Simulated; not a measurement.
The numbers below are computed, except where a source is named.
Task: Ionisation ladder of einsteinium, from Es XXIII to Es XLIV. Each ion is in the ground configuration listed by NIST, and IE = E(next ion) - E(this ion). Code: a radial shooting solver on a logarithmic mesh with Libxc functionals. Model: Dirac Kohn-Sham, exchange-only PBE, spin-unpolarised, spherical densities, finite nucleus; open shells fill j = l - 1/2 first; Fermi nuclear charge, rms radius 5.85 fm (estimated from 0.836 A^(1/3) + 0.57 fm).

| species | configuration | IE, Delta-SCF (eV) | -e(HOMO) (eV) | HOMO | <r> HOMO (bohr) |
|---|---|---|---|---|---|
| Es XXIII | [Xe] 4f14 5d9 | 606.12 | 590.14 | 5d5/2 | 0.702 |
| Es XXIV | [Xe] 4f14 5d8 | 638.35 | 622.17 | 5d5/2 | 0.696 |
| Es XXV | [Xe] 4f14 5d7 | 670.97 | 654.60 | 5d5/2 | 0.690 |
| Es XXVI | [Xe] 4f14 5d6 | 703.97 | 687.41 | 5d5/2 | 0.684 |
| Es XXVII | [Xe] 4f14 5d5 | ? | 720.59 | 5d5/2 | 0.678 |
| Es XXVIII | [Xe] 4f14 5d4 | 789.78 | 772.46 | 5d3/2 | 0.656 |
| Es XXIX | [Xe] 4f14 5d3 | 824.66 | 807.16 | 5d3/2 | 0.651 |
| Es XXX | [Xe] 4f14 5d2 | 859.90 | 842.22 | 5d3/2 | 0.646 |
| Es XXXI | [Xe] 4f14 5d1 | 895.47 | 877.63 | 5d3/2 | 0.641 |
| Es XXXII | [Xe] 4f14 | 1055.9 | 1037.3 | 5p3/2 | 0.613 |
| Es XXXIII | [Kr] 4d10 4f14 5s2 5p5 | 1093.3 | 1074.6 | 5p3/2 | 0.609 |
| Es XXXIV | [Kr] 4d10 4f14 5s2 5p4 | ? | 1112.1 | 5p3/2 | 0.606 |
| Es XXXV | [Kr] 4d10 4f14 5s2 5p3 | 1168.9 | 1149.9 | 5p3/2 | 0.602 |
| Es XXXVI | [Kr] 4d10 4f14 5s2 5p2 | 1327.4 | 1306.4 | 5p1/2 | 0.545 |
| Es XXXVII | [Kr] 4d10 4f14 5s2 5p1 | 1369.6 | 1348.5 | 5p1/2 | 0.542 |
| Es XXXVIII | [Kr] 4d10 4f14 5s2 | 1494.0 | 1472.4 | 5s1/2 | 0.531 |
| Es XXXIX | [Kr] 4d10 4f14 5s1 | 1537.4 | 1515.6 | 5s1/2 | 0.529 |
| Es XL | [Kr] 4d10 4f14 | ? | 1785.8 | 4f7/2 | 0.298 |
| Es XLI | [Kr] 4d10 4f13 | 1895.8 | 1858.8 | 4f7/2 | 0.295 |
| Es XLII | [Kr] 4d10 4f12 | 1970.5 | 1933.0 | 4f7/2 | 0.293 |
| Es XLIII | [Kr] 4d10 4f11 | 2046.2 | 2008.2 | 4f7/2 | 0.290 |
| Es XLIV | [Kr] 4d10 4f10 | ? | 2084.4 | 4f7/2 | 0.288 |

Estimate the withheld Delta-SCF values.

Result: Es XXVII: 737.34 eV (NIST 738); Es XXXIV: 1131.0 eV (NIST 1140); Es XL: 1822.2 eV (NIST 1690); Es XLIV: 2122.9 eV (NIST 2040).

Beside tabulated values, note that spin-unpolarised runs miss the spin-polarisation part of the exchange energy of open shells.

Cost: 23 timed runs behind this took 0.12 to 0.17 s of wall time each (median 0.14 s), on one thread (processor not recorded).
